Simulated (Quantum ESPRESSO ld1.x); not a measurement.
The numbers below are computed, except where a source is named.
Ra, 88 electrons, occupied as [Rn] 6d1.5 7s0.5 (fractional occupations, a model configuration). Level of theory: non-relativistic Kohn-Sham, BLYP, spin-unpolarised, spherical densities, point nucleus; relativity is left out, which matters for an element this heavy (ld1.x of Quantum ESPRESSO 7.5).

Normalised radial functions P(r) = r R(r), r in bohr:

r	5p	6d
0.002964	0.0127	0.0000
0.004867	0.0314	0.0002
0.007928	0.0726	0.0007
0.01302	0.1549	0.0028
0.02138	0.2793	0.0099
0.03511	0.3627	0.0295
0.05719	0.1811	0.0671
0.09392	-0.3420	0.0961
0.1542	-0.3882	0.0256
0.2533	0.5608	-0.1233
0.4126	0.3162	-0.0481
0.6775	-1.1578	0.2044
1.113	-0.9033	0.0650
1.827	-0.1454	-0.3611
3	-0.0039	-0.5175
4.887	0.0000	-0.3791
8.026	0.0000	-0.1687
13.18	0.0000	-0.0371

5p: eigenvalue -148.61 eV, 3 radial nodes at r = 0.0693, 0.193, 0.457 bohr, <r> = 0.863 bohr, 90 % of the charge inside 1.23 bohr. 6d: eigenvalue -1.274 eV, 3 radial nodes at r = 0.168, 0.452, 1.20 bohr, <r> = 4.13 bohr, 90 % of the charge inside 6.78 bohr.

The calculation behind this took 0.64 s of wall time on one thread (processor not recorded).
